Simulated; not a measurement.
C6H16Si4, a cluster cut from zinc blende SiC (hydrogen-capped). Charge 0, multiplicity 1. Geometry PBE-D4/def2-SVP.

Cartesian coordinates in Å:
```
C -1.835 -1.175 -0.058
C -1.170 1.812 0.310
C 0.119 -0.292 2.157
C 1.170 -1.812 -0.310
C 1.835 1.174 0.058
C -0.119 0.292 -2.156
Si -1.470 0.176 1.227
Si -0.399 -1.373 -1.285
Si 0.278 1.670 -0.911
Si 1.591 -0.473 0.970
H -2.766 -0.923 -0.610
H -2.020 -2.142 0.459
H -2.092 2.108 -0.237
H -0.961 2.620 1.045
H -0.037 -1.245 2.707
H 0.348 0.485 2.919
H 1.029 -2.789 0.204
H 2.023 -1.939 -1.012
H 2.090 1.973 0.789
H 2.697 1.091 -0.640
H -1.026 0.565 -2.740
H 0.715 0.196 -2.886
H -2.626 0.315 2.191
H -0.713 -2.452 -2.296
H 0.497 2.983 -1.628
H 2.842 -0.846 1.733
```

B3LYP takes the VWN-RPA correlation. Single mean-field runs in def2-TZVP are fitted with def2-universal-jkfit.

Q: Estimate the orbital energies around the gap (eV) with HF/STO-3G, revPBE-D4/def2-TZVP, B3LYP-D4/6-31G, PBE0-D4/def2-SVP, PBE0-D4/def2-TZVP.

A: 
```
orbital  HF/STO-3G  revPBE-D4/def2-TZVP  B3LYP-D4/6-31G  PBE0-D4/def2-SVP  PBE0-D4/def2-TZVP
HOMO−13     -13.28                -9.46          -10.65            -10.94             -10.97
HOMO−12     -13.28                -9.46          -10.65            -10.94             -10.97
HOMO−11     -12.93                -9.20          -10.63            -10.70             -10.71
HOMO−10     -11.63                -8.45           -9.63             -9.88              -9.88
 HOMO−9     -11.63                -8.45           -9.63             -9.88              -9.88
 HOMO−8     -11.63                -8.45           -9.63             -9.88              -9.88
 HOMO−7     -10.15                -7.47           -8.50             -8.81              -8.81
 HOMO−6     -10.15                -7.47           -8.50             -8.81              -8.81
 HOMO−5      -9.42                -7.16           -8.18             -8.49              -8.46
 HOMO−4      -9.42                -7.16           -8.18             -8.49              -8.46
 HOMO−3      -9.42                -7.16           -8.18             -8.49              -8.46
 HOMO−2      -8.54                -6.48           -7.39             -7.70              -7.71
 HOMO−1      -8.54                -6.48           -7.39             -7.70              -7.71
   HOMO      -8.54                -6.48           -7.38             -7.70              -7.71
   LUMO      12.42                -0.38            1.13              0.65               0.34
 LUMO+1      12.90                 0.06            1.13              1.24               0.75
 LUMO+2      12.90                 0.06            1.35              1.24               0.75
 LUMO+3      12.90                 0.62            2.02              1.89               1.34
 LUMO+4      13.60                 0.70            2.02              2.14               1.37
 LUMO+5      13.60                 0.70            2.02              2.14               1.37
```

Timing: 5 timed runs behind this (inputs of 26 atoms) needed 10 to 17 s of wall time each (median 15 s), on one NVIDIA H100 GPU, with 2 threads of AMD EPYC 7R13. Of these: revPBE-D4/def2-TZVP single point, 10 s; PBE0-D4/def2-TZVP single point, 14 s; B3LYP-D4/6-31G single point, 15 s; PBE0-D4/def2-SVP single point, 17 s. Launch command: `dft run in.yaml --threads 2 --pin off --events-out ev --progress --plain --max-ram 32768MiB --backend cuda --devices 0, --max-vram 18GiB`. The times give a sense of scale, and aren't a controlled comparison. The hosts and some GPUs were shared, so the times are rough. The program was a development build.
